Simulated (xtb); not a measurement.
C5H8O2, charge +1, doublet, geometry from GFN2-xTB (a state made from the parent by changing its charge; the spin is typed, not shown lowest).

The xtb input:
```
$ xtb mol.xyz --gfn 2 --chrg 1 --uhf 1 --alpb acetonitrile --json

# file mol.xyz
15

C      2.60263946    -0.12871509     0.10231934
C      1.12438535    -0.41689259     0.23520069
O      0.72569297    -1.52472590     0.51452611
C      0.26971872     0.70828685    -0.05556608
C     -1.09787445     0.53360203    -0.21830131
C     -1.72617370    -0.79720715    -0.19539079
O     -1.91609328     1.54068039    -0.31575024
H      2.82010427     0.42035845    -0.81068512
H      2.88057023     0.48928791     0.95867353
H      3.15884412    -1.06296176     0.12574651
H      0.72626747     1.67934407    -0.17682735
H     -2.76827607    -0.73172001     0.11221915
H     -1.66634298    -1.27748671    -1.17545797
H     -1.15141565    -1.46450507     0.47531935
H     -1.51272102     2.42560309    -0.30876618
```

### Question
Give the partial charges in atom order at the level GFN2-xTB with ALPB(acetonitrile) (xtb 6.7.1).

### Answer
C1 -0.15, C2 0.27, O3 -0.25, C4 -0.08, C5 0.23, C6 -0.16, O7 -0.28, H8 0.13, H9 0.15, H10 0.12, H11 0.13, H12 0.14, H13 0.16, H14 0.19, H15 0.40

### Question
Give the total energy at the level GFN2-xTB with ALPB(acetonitrile).

### Answer
-22.4835 Eh
